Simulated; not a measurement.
B3LYP has the VWN-RPA correlation part, as in Gaussian. 

Cartesian coordinates (Å):
```xyz
9

B     -0.0057     0.0053     0.0000
B      1.9928     0.0002     0.0025
B      1.4096     1.4087     0.0057
B      0.0009     1.9915    -0.0088
B     -1.4065     1.4062    -0.0114
B     -1.9915    -0.0014    -0.0027
B     -1.4083    -1.4099     0.0056
B      0.0004    -1.9927     0.0075
B      1.4084    -1.4079     0.0015
```
Charge -1, spin multiplicity 1.

Task: Give the HOMO, vertical detachment energy (Delta-SCF) and total energy at the level B3LYP-D3(BJ)/def2-SVPD // PBE0-D3(BJ)/def2-SVP run with an electronic-structure code.

Result: 
The HOMO comes out as -1.57 eV, the vertical detachment energy (Delta-SCF) is 3.32 eV and the total energy is -6077.58 eV.
